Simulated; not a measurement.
The numbers below are computed, except where a source is named.
Cf69+, configuration [Ar] 3d10 4s1.

Level of theory: scalar-relativistic Kohn-Sham, LDA (Slater exchange, VWN5 correlation), spin-polarised, spherical densities, finite nucleus; open shells are filled with parallel spins first (spin-orbit coupling, left out, can overturn this in heavy ions); Fermi nuclear charge, rms radius 5.84 fm (estimated from 0.836 A^(1/3) + 0.57 fm) (a radial shooting solver on a logarithmic mesh with Libxc functionals).

Energy parts (eV):
| part | energy |
|---|---|
| total | -774435.60 |
| kinetic | 957619.65 |
| electron-nucleus | -1833692.28 |
| Hartree | 110668.02 |
| exchange-correlation | -9030.99 |

Orbitals (lengths in bohr, moments of r in powers of bohr; r(max) is where P^2 peaks):
| orbital | occ. | eigenvalue (eV) | r(max) | <r^2> |
|---|---|---|---|---|
| 1s up | 1 | -140055.4 | 0.007218 | 0.0002181 |
| 1s down | 1 | -140052.9 | 0.007218 | 0.0002181 |
| 2s up | 1 | -30520.36 | 0.04368 | 0.003215 |
| 2s down | 1 | -30518.88 | 0.04368 | 0.003215 |
| 2p up | 3 | -25639.20 | 0.03800 | 0.002972 |
| 2p down | 3 | -25637.83 | 0.03800 | 0.002972 |
| 3s up | 1 | -11005.21 | 0.1230 | 0.01993 |
| 3s down | 1 | -11003.01 | 0.1230 | 0.01992 |
| 3p up | 3 | -9648.757 | 0.1268 | 0.02158 |
| 3p down | 3 | -9646.289 | 0.1268 | 0.02157 |
| 3d up | 5 | -8637.278 | 0.1033 | 0.01775 |
| 3d down | 5 | -8635.118 | 0.1033 | 0.01774 |
| 4s up | 1 | -5514.937 | 0.2573 | 0.07526 |
| 4s down | 0 | -5501.018 | 0.2570 | 0.07516 |
| 4p up | 0 | -4999.480 | 0.2712 | 0.08332 |
| 4p down | 0 | -4985.113 | 0.2710 | 0.08326 |
| 5s up | 0 | -3303.414 | 0.4465 | 0.2053 |
| 5s down | 0 | -3295.449 | 0.4470 | 0.2061 |

The highest occupied level is 4s up at -5514.9 eV. The spin density at the nucleus is 66328 e/bohr^3 (1s 191, 2s 45, 3s -52, 4s 66144). The electron density at the nucleus is 1.14e+07 e/bohr^3 (large components only).

Timing: the run behind this took 0.18 s on one thread (processor not recorded).
